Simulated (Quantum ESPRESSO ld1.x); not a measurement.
Values are calculated unless marked as measured or tabulated.
The calcium ion Ca8+, 12 electrons, occupied as [Ne] 3s2. Code: ld1.x of Quantum ESPRESSO 7.5. Model: scalar-relativistic Kohn-Sham, PBE, spin-unpolarised, spherical densities, point nucleus.

Unscreened Slater integrals over Kohn-Sham orbitals (eV).

integral    value
F0(3s,3s)  24.459
F0(3s,2p)  32.162
G1(3s,2p)  2.9966
F0(3s,2s)  31.679
G0(3s,2s)  2.3820
F0(3s,1s)  36.032
G0(3s,1s)  1.4022
F0(2p,2p)  76.902
F2(2p,2p)  36.020
F0(2p,2s)  71.651
G1(2p,2s)  41.905
F0(2p,1s)  106.31
G1(2p,1s)  16.764
F0(2s,2s)  68.208
F0(2s,1s)  96.013
G0(2s,1s)  8.4236
F0(1s,1s)  333.30

The run behind this took 0.67 s of wall time on one thread (processor not recorded).
